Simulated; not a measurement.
# Appearance energy of a fragment ion: SiH3(SnH3) → [SiH3]+ + SnH3 + e⁻

Species: SiH3(SnH3), singlet; [SiH3]+ `[SiH3+]`, singlet; SnH3 `[SnH3]`, doublet. 

Shapes, held fixed at every level: PBE0-D4/def2-TZVP. Programs: an electronic-structure code. Electronic energies: no zero-point or thermal term.

```json
{"level": "r2SCAN0-D4/def2-TZVPP", "kind": "global hybrid", "ΔE (eV)": "+11.11", "less CCSD(T)/def2-TZVPP": "+0.13", "core time (sum over the molecules)": "20 s"}
{"level": "wB97M-V/def2-TZVPP", "kind": "range-separated hybrid", "ΔE (eV)": "+10.95", "less CCSD(T)/def2-TZVPP": "-0.03", "core time (sum over the molecules)": "47 s"}
{"level": "wB97X-V/def2-TZVPP", "kind": "range-separated hybrid", "ΔE (eV)": "+11.10", "less CCSD(T)/def2-TZVPP": "+0.12", "core time (sum over the molecules)": "34 s"}
{"level": "B2PLYP/def2-TZVPP", "kind": "double hybrid", "ΔE (eV)": "+10.87", "less CCSD(T)/def2-TZVPP": "-0.11", "core time (sum over the molecules)": "19 s"}
{"level": "MP2/def2-SVP", "kind": "perturbation theory", "ΔE (eV)": "+10.62", "less CCSD(T)/def2-TZVPP": "-0.36", "core time (sum over the molecules)": "–"}
{"level": "CCSD/def2-SVP", "kind": "coupled cluster or CI", "ΔE (eV)": "+10.61", "less CCSD(T)/def2-TZVPP": "-0.37", "core time (sum over the molecules)": "–"}
{"level": "CCSD(T)/def2-TZVPP", "kind": "coupled cluster or CI", "ΔE (eV)": "+10.98", "less CCSD(T)/def2-TZVPP": "0.00", "core time (sum over the molecules)": "2.6 min"}
```

The highest level, CCSD(T)/def2-TZVPP, gives ΔE = +10.98 eV; the levels span +10.61 to +11.11. The column of differences is taken from that level and isn't an error. No measured value is set beside it here. Open shells run unrestricted unless RO is named. For atoms past krypton def2 sets carry core potentials with scalar relativity. Correlated rows may include outer-core shells of Sn, which these sets cover unevenly. The onset seen in experiment also holds zero-point changes and kinetic shifts. Core time is wall time times threads, on shared x86 and Arm servers, and rough.

Time and hardware: 21 timed runs behind this (inputs of 4 to 8 atoms) took 0.15 s to 2.1 min of wall time each (median 3.1 s), on 2 threads (processor not recorded). Of these: CCSD(T)/def2-SVP single point (3 runs), 0.15 to 3.1 s each; r2SCAN0-D4/def2-TZVPP single point (3 runs), 0.5 to 7 s each; wB97X-V/def2-TZVPP single point (3 runs), 0.65 to 13 s each; wB97M-V/def2-TZVPP single point (3 runs), 0.8 to 18 s each; CCSD(T)/def2-TZVPP single point (3 runs), 0.45 to 69 s each; PBE0-D4/def2-TZVP vibrational analysis (3 runs), 2 s to 2.1 min each. Each time covers all that its run computed. The program was a development build.
